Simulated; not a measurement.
Og0.6+, 117.4 electrons, occupied as [Rn] 5f14 6d10 7s1.4 7p6 (fractional occupations, a model configuration).

Method: Dirac Kohn-Sham, PBE, spin-unpolarised, spherical densities, finite nucleus; Fermi nuclear charge, rms radius 6.14 fm (estimated from 0.836 A^(1/3) + 0.57 fm); computed with a radial shooting solver on a logarithmic mesh with Libxc functionals.

Energy parts (hartree):
total: -54841.7057
kinetic: 83815.9381
electron-nucleus: -156941.0268
Hartree: 19068.6825
exchange-correlation: -785.2995

Orbitals (lengths in bohr, moments of r in powers of bohr; <r^-3> diverges for s and p1/2):
orbital	occ.	eigenvalue (hartree)	<r^-3>
1s1/2	2	-8142.167	-
2s1/2	2	-1700.703	-
2p1/2	2	-1668.266	-
2p3/2	4	-1125.308	91140
3s1/2	2	-462.0129	-
3p1/2	2	-443.8960	-
3p3/2	4	-311.3732	25450
3d3/2	4	-280.7748	4629
3d5/2	6	-259.8397	2923
4s1/2	2	-136.1523	-
4p1/2	2	-126.7504	-
4p3/2	4	-88.31439	7658
4d3/2	4	-73.23810	1377
4d5/2	6	-67.43811	834.4
4f5/2	6	-47.74602	230.9
4f7/2	8	-46.01035	206.6
5s1/2	2	-37.77491	-
5p1/2	2	-33.36946	-
5p3/2	4	-21.93234	2277
5d3/2	4	-15.39937	377.1
5d5/2	6	-13.85172	223.7
6s1/2	2	-8.25174	-
6p1/2	2	-6.51773	-
5f5/2	6	-6.00964	49.35
5f7/2	8	-5.64977	43.49
6p3/2	4	-3.78181	515.9
6d3/2	4	-1.66717	64.63
6d5/2	6	-1.40958	36.60
7s1/2	1.4	-1.20175	-
7p1/2	2	-0.73778	-
7p3/2	4	-0.37317	59.13

The highest occupied level is 7p3/2 at -10.154 eV. Summed over all electrons, <r^2> = 90.70 bohr^2, which gives a Langevin (diamagnetic) susceptibility term of -71.8 x 10^-6 cm^3/mol. The electron density at the nucleus is 6.103e+07 e/bohr^3. The density falls to 0.001 e/bohr^3 at r = 4.66 bohr.

The calculation behind this took 0.28 s (wall time) on one thread (processor not recorded).
